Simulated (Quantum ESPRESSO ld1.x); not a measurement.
The numbers below are computed, except where a source is named.
Species: Cf76+. Configuration: [Ar] 3d4.

Code: ld1.x of Quantum ESPRESSO 7.5. Model: Dirac Kohn-Sham, LDA (Slater exchange, VWN5 correlation), spin-unpolarised, spherical densities, point nucleus; open shells fill j = l - 1/2 first.

Energy parts (hartree):
part                     energy
total                 -26414.58
kinetic                35278.96
electron-nucleus      -64268.83
Hartree                 2860.57
exchange-correlation    -285.27

Orbitals (lengths in bohr, moments of r in powers of bohr; <r^-3> diverges for s and p1/2):
\begin{tabular}{lrrrrrr}
orbital & occ. & eigenvalue (hartree) & <r^4> & <r^-3> & <r^2> & <r> \\ \hline
1s1/2 & 2 & -5205.07 & 1.381e-07 & - & 0.0002172 & 0.01237 \\
2s1/2 & 2 & -1177.00 & 0.00001769 & - & 0.003135 & 0.05084 \\
2p1/2 & 2 & -1146.40 & 9.899e-06 & - & 0.002127 & 0.04079 \\
2p3/2 & 4 & -950.757 & 0.00002070 & 45130 & 0.003255 & 0.05170 \\
3s1/2 & 2 & -448.421 & 0.0005386 & - & 0.01895 & 0.1282 \\
3p1/2 & 2 & -436.199 & 0.0004415 & - & 0.01675 & 0.1194 \\
3p3/2 & 4 & -385.512 & 0.0007209 & 12920 & 0.02170 & 0.1367 \\
3d3/2 & 4 & -369.252 & 0.0004190 & 2348 & 0.01574 & 0.1164 \\
3d5/2 & 0 & -358.891 & 0.0004799 & 1742 & 0.01701 & 0.1214 \\
4s1/2 & 0 & -231.154 & 0.006584 & - & 0.06888 & 0.2467 \\
4p1/2 & 0 & -225.852 & 0.006100 & - & 0.06568 & 0.2398 \\
4p3/2 & 0 & -206.553 & 0.008725 & 5145 & 0.07896 & 0.2634 \\
\end{tabular}

The highest occupied level is 3d3/2 at -10047.9 eV. The density falls to 0.001 e/bohr^3 at r = 0.45 bohr. For comparison, the ionisation energy in NIST's Atomic Spectra Database is 10140 eV (theoretical). In exact Kohn-Sham theory the highest level is minus the ionisation energy, but local and semilocal functionals leave it too shallow, through self-interaction and a potential that decays too fast; potentials with the right tail come closer. Summed over all electrons, <r^2> = 0.2452 bohr^2, which gives a Langevin (diamagnetic) susceptibility term of -0.194 x 10^-6 cm^3/mol.

Beside tabulated values, note that spin-unpolarised runs miss the spin-polarisation part of the exchange energy of open shells.

Time and hardware: the calculation behind this took 0.62 s of wall time on one thread (processor not recorded).
